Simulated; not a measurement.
Cost and result up the ladder for nido-2,3-C2B4H8 (C2H8B4) (14 atoms). The state is a singlet with charge 0. Geometry: r2SCAN-D4/def2-SVP.

```xyz
14

C     0.974   -0.530   -0.900
B     1.203   -0.408    0.605
B    -1.379    0.054   -0.272
B    -0.411    0.048    1.235
B     0.212    0.859   -0.171
C    -0.356   -0.292   -1.352
H     1.797   -0.476   -1.621
H     2.238   -0.327    1.203
H    -2.477    0.517   -0.398
H    -0.707    0.455    2.321
H     0.480    2.010   -0.355
H    -0.525   -0.060   -2.409
H     0.327   -1.077    1.347
H    -1.376   -0.772    0.769
```

The program on 4 threads of Arm Neoverse V1 on a shared host. Times are rough, and most runs start from the orbitals of an earlier one. ωB97M-V/def2-TZVP serves as the yardstick here, not as an exact answer. Differences are given only for rows in sets of like size (and for xTB, whose basis is part of the method), since another set adds its own error. Binding counts from free atoms at the same level (C triplet, B doublet, H doublet; other spins of the atoms weren't run), without zero-point energy or a counterpoise term.

B3LYP takes the VWN-RPA correlation. HSE06 is defined as in plane-wave codes, on full-range PBE exchange. Correlated methods freeze 6 core orbitals.

Correlated methods converge slowly with the basis.

| level | functions | binding energy per atom (eV) | difference from ωB97M-V/def2-TZVP (eV) |
| --- | --- | --- | --- |
| r2SCAN-D4/def2-TZVP | 234 | 4.20 | 0.05 |
| PBE-D4/def2-TZVP | 234 | 4.26 | 0.10 |
| HF/6-31G | 70 | 3.05 | – |
| HSE06-D4/def2-TZVP | 234 | 4.22 | 0.06 |
| B3LYP-D4/6-31G | 70 | 4.06 | – |
| ωB97M-V/def2-TZVP (with forces) | 234 | 4.16 | 0.00 |
| ωB97X-V/def2-TZVP | 234 | 4.15 | -0.01 |
| PBE0-D4/def2-SVP | 124 | 4.27 | – |
| PBE0-D4/def2-TZVP | 234 | 4.22 | 0.06 |
| CCSD(T)/def2-TZVP | 234 | 4.00 | -0.16 |
| PBE-D4/def2-SVP | 124 | 4.30 | – |

Q: Estimate how long each takes.

A: HF/6-31G 0.35 s; B3LYP-D4/6-31G 1 s; PBE-D4/def2-SVP 1.1 s; PBE0-D4/def2-SVP 1.3 s; PBE-D4/def2-TZVP 2.3 s; PBE0-D4/def2-TZVP 2.9 s; HSE06-D4/def2-TZVP 3.2 s; r2SCAN-D4/def2-TZVP 4.4 s; ωB97X-V/def2-TZVP 8 s; ωB97M-V/def2-TZVP (with forces) 12 s; CCSD(T)/def2-TZVP 5.3 min. On shared hardware such times vary by a factor of up to 3.
